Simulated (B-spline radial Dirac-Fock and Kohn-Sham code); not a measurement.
What relativity does to the binding energies of Rf²⁺

System: rutherfordium as Rf²⁺, configuration [Rn] 5f14 7s2 (predicted ground configuration).

Both columns are ΔSCF binding energies of the configuration average from a radial atomic solver: non-relativistic Hartree-Fock with a point nucleus, and Dirac-Fock with a finite nucleus and the Coulomb interaction alone, averaged over the two j levels with weights 2j+1.

```
shell  Hartree-Fock (eV)  Dirac-Fock (eV)  shift (eV)  shift (%)
   1s           130290.6         157969.6   +27679.00     +21.24
   2s            23335.9          31173.9    +7838.01     +33.59
   2p            22643.0          25381.7    +2738.74     +12.10
   3s             6197.1           8255.3    +2058.21     +33.21
   3p             5850.0           6648.2     +798.22     +13.64
   3d             5208.0           5177.6      -30.45      -0.58
   4s             1714.3           2304.8     +590.60     +34.45
   4p             1545.7           1768.6     +222.83     +14.42
   4d             1231.9           1220.5      -11.47      -0.93
   4f              791.6            727.7      -63.85      -8.07
   5s              416.8            574.6     +157.82     +37.86
   5p              344.8            397.4      +52.57     +15.24
   5d              215.9            206.9       -8.99      -4.17
   5f              57.21            41.86      -15.36     -26.84
   6s              78.91            107.6      +28.66     +36.32
   6p              55.03            60.70       +5.67     +10.30
   7s              18.77            22.20       +3.43     +18.26
```

Relativity binds 1s, 2s, 2p, 3s, 3p, 4s, 4p, 5s, 5p, 6s, 6p, 7s more strongly, among those listed most of all 5s in relative terms, and 3d, 4d, 4f, 5d, 5f more weakly, because the contracted s and p shells screen the nucleus better.

Values without a named source are computed, but for edge energies of neutral atoms, which are taken from tables.
